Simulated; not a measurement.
The numbers below are computed, except where a source is named.
All-electron atom: C2+ in 1s1.75 2s2 2p0.25 (fractional occupations, a model configuration). Code: a radial shooting solver on a logarithmic mesh with Libxc functionals. Model: scalar-relativistic Kohn-Sham, PBE, spin-polarised, spherical densities, finite nucleus; open shells are filled with parallel spins first; Fermi nuclear charge, rms radius 2.4702 fm.

X-ray form factor f0, the Fourier transform of the density (f0(0) = 4):

| sin(theta)/lambda (1/angstrom) | f0 (electrons) |
|---|---|
| 0.05 | 3.913 |
| 0.1 | 3.672 |
| 0.15 | 3.326 |
| 0.2 | 2.937 |
| 0.25 | 2.559 |
| 0.3 | 2.228 |
| 0.4 | 1.753 |
| 0.5 | 1.489 |
| 0.6 | 1.344 |
| 0.8 | 1.168 |
| 1 | 1.001 |
| 1.25 | 0.790 |
| 1.5 | 0.605 |
| 2 | 0.346 |

Time and hardware: the run behind this took 0.12 s on one thread (processor not recorded).
